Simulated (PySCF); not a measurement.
A GIAO shielding run with PySCF 2.14 (density fitting, non-relativistic, gas phase) on SMILES O=[N+]([O-])c1ccccc1Cl, C6H4ClNO2:

```
$ OMP_NUM_THREADS=1 python probes_run.py task.json out

{"job": {"kind": "nmr", "xc": "PBE0", "basis": "pcSseg-1"}, "charge": 0, "multiplicity": 1}
O      3.015761     0.258710    -0.542224
N      2.225741    -0.563747    -0.142960
O      2.507599    -1.699610     0.173240
C      0.832023    -0.192213    -0.049116
C     -0.104099    -1.219483    -0.138901
C     -1.453620    -0.942593    -0.080162
C     -1.875348     0.369383     0.084661
C     -0.953226     1.392683     0.195678
C      0.410678     1.128311     0.124354
Cl     1.515062     2.432746     0.301900
H      0.259044    -2.229049    -0.260951
H     -2.172738    -1.741941    -0.160440
H     -2.929223     0.596075     0.132607
H     -1.278332     2.410255     0.340150
```

Hardware: 1 thread of an x86-64 server CPU, shared host. The job also computes population analyses, field gradients, ring-centre shieldings.

**Question.** How large is the calculation?

**Answer.** 80 electrons, 197 basis functions and 1037 auxiliary functions.

**Question.** How long does it take?

**Answer.** 26 s of wall time, with 16 SCF cycles and 5 response iterations. Times on a shared host scatter by some tens of per cent.
